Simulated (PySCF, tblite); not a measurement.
Isomers of C4H5BCl2. Computed values, GFN2-xTB/tblite, gas phase, harmonic and unscaled. This tight-binding method is rough: wavenumbers can miss measured ones by several per cent, in bad cases by 10 to 20. One conformer each.

Electronic energies: PBE0-D3(BJ)/def2-SVP at its own geometries (PySCF, gas phase).

| SMILES | electronic energy, lowest = 0 (kJ/mol) |
| --- | --- |
| CCC#CB(Cl)Cl | 48.0 |
| C=C/C=C\B(Cl)Cl | 12.3 |
| ClB(Cl)[C@]12C[C@H]1C2 | 55.1 |
| CC=C=CB(Cl)Cl | 44.8 |
| C=C/C=C/B(Cl)Cl | 0.0 |

Problem. How do GFN2-xTB zero-point energies change the relative energies?

Solution. 
```json
{"SMILES": "C=C/C=C/B(Cl)Cl", "ZPE (kJ/mol)": "208.9", "of it from modes above 1550 cm⁻¹": "111.5", "electronic (kJ/mol)": "0.0", "with ZPE, lowest = 0 (kJ/mol)": "0.0", "lowest mode (cm⁻¹)": "58", "rings": "0"}
{"SMILES": "C=C/C=C\\B(Cl)Cl", "ZPE (kJ/mol)": "209.2", "of it from modes above 1550 cm⁻¹": "111.5", "electronic (kJ/mol)": "12.3", "with ZPE, lowest = 0 (kJ/mol)": "12.6", "lowest mode (cm⁻¹)": "24", "rings": "0"}
{"SMILES": "CC=C=CB(Cl)Cl", "ZPE (kJ/mol)": "207.4", "of it from modes above 1550 cm⁻¹": "102.7", "electronic (kJ/mol)": "44.8", "with ZPE, lowest = 0 (kJ/mol)": "43.2", "lowest mode (cm⁻¹)": "44", "rings": "0"}
{"SMILES": "CCC#CB(Cl)Cl", "ZPE (kJ/mol)": "210.9", "of it from modes above 1550 cm⁻¹": "103.7", "electronic (kJ/mol)": "48.0", "with ZPE, lowest = 0 (kJ/mol)": "50.0", "lowest mode (cm⁻¹)": "19", "rings": "0"}
{"SMILES": "ClB(Cl)[C@]12C[C@H]1C2", "ZPE (kJ/mol)": "214.5", "of it from modes above 1550 cm⁻¹": "92.1", "electronic (kJ/mol)": "55.1", "with ZPE, lowest = 0 (kJ/mol)": "60.8", "lowest mode (cm⁻¹)": "58", "rings": "2"}
```

The zero-point energies span 7.1 kJ/mol, from `CC=C=CB(Cl)Cl` to `ClB(Cl)[C@]12C[C@H]1C2`. The order is unchanged.

Problem. And how do the electronic energies of GFN2-xTB itself compare?

Solution. `C=C/C=C/B(Cl)Cl` 6.5; `C=C/C=C\B(Cl)Cl` 15.5; `CC=C=CB(Cl)Cl` 27.1; `CCC#CB(Cl)Cl` 0.0; `ClB(Cl)[C@]12C[C@H]1C2` 24.3 kJ/mol, lowest = 0. Against the energies above, taken from the same isomer `C=C/C=C/B(Cl)Cl`, the largest difference is 54.5 kJ/mol. The two levels were optimised apart and needn't hold the same conformer.

Problem. What do entropy and thermal enthalpy add at 298.15 K and 1 bar (rigid rotor, harmonic oscillator, one conformer each)?

Solution. 
| SMILES | point group | symmetry number | S (J/(mol K)) | H − H(0) (kJ/mol) | ZPE + H − H(0) − TS (kJ/mol) |
| --- | --- | --- | --- | --- | --- |
| C=C/C=C/B(Cl)Cl | Cs | 1 | 386.1 | 24.40 | 118.2 |
| CC=C=CB(Cl)Cl | C1 | 1 | 397.3 | 25.58 | 114.5 |
| ClB(Cl)[C@]12C[C@H]1C2 | Cs | 1 | 365.6 | 21.84 | 127.4 |

Not tabulated: `C=C/C=C\B(Cl)Cl` (lowest mode only 24 cm⁻¹); `CCC#CB(Cl)Cl` (lowest mode only 19 cm⁻¹).

Wall time of the runs with 12 atoms in the input, where recorded: PBE0-D3(BJ)/def2-SVP geometry optimisation in PySCF (5 runs), 39 to 97 s each. They ran on one thread of various Arm Neoverse processors (where recorded). Each time covers all that its run computed. Some hosts were shared, so the times are rough.
